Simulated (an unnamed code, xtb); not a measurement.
Species: BiF$_{3}$ (charge 0, triplet). This is an excited state; the ground state is a closed-shell, pyramidal singlet. SMILES of the parent species: [F][Bi]([F])[F]
Structure (B3LYP-D3(BJ)/def2-TZVP (unnamed code) minimum search):
```
Bi
F 1 2.0753
F 1 2.0753 2 120.00
F 1 2.0753 2 120.00 3 180.00
```
Charge 0, spin multiplicity 3.

Harmonic wavenumbers from GFN2-xTB (xtb, at its own minimum), cm⁻¹: 30, 31, 153, 259, 261, 361.

**Question.** Give the harmonic wavenumbers at B3LYP-D3(BJ)/def2-TZVP (unnamed code, finite differences of forces, unscaled).

**Answer.** 58, 58, 161, 445, 446, 467 cm⁻¹. Zero-point energy 2.3 kcal/mol.

**Question.** From these and the geometry, give the ideal-gas thermochemistry at 298.15 K and 1 atm (rigid rotor, harmonic oscillator).

**Answer.** Point group D3h, rotational symmetry number 6. Rotational constants 4.118, 4.118, 2.059 GHz. S(trans) 42.63, S(rot) 23.06, S(vib) 13.94, S(elec, spin only) 2.18, S 81.8 cal/(mol K). H(298) - H(0) 4.28 kcal/mol; G - E(el) -17.8 kcal/mol.
